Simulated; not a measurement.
The numbers below are computed, except where a source is named.
Correlation energies from several functionals, in hartree. Species: Yb+ [Xe] 4f14 6s1; Tc2+ [Kr] 4d5; N4+ [He] 2s1; Cs44+ [Ne] 3s1. Level of theory: non-relativistic Kohn-Sham, exchange-only B88, spin-polarised, spherical densities, point nucleus (a radial shooting solver on a logarithmic mesh with Libxc functionals). Every spin shell is full or empty, so the densities are truly spherical. Functionals are evaluated on that one density, not self-consistently.

| functional | Yb+ | Tc2+ | N4+ | Cs44+ |
|---|---|---|---|---|
| PW92 | -7.0690 | -3.8577 | -0.21464 | -1.4023 |
| PBEsol | -4.6055 | -2.3921 | -0.073755 | -0.55728 |
| P86 | -4.6193 | -2.3837 | -0.065784 | -0.81731 |
| AM05 | -6.6412 | -3.5850 | -0.18787 | -1.2709 |
| OP (B88) | -3.6253 | -1.9590 | -0.078151 | -0.53425 |
| revTPSS | -4.1371 | -2.1309 | -0.057679 | -0.46980 |
| SCAN | -4.1671 | -2.0975 | -0.055944 | -0.46991 |
| B95 | -5.0899 | -2.5481 | -0.077230 | -0.75596 |

Run times: 4 timed runs behind this took 0.06 to 0.27 s of wall time each, on one thread (processor not recorded).
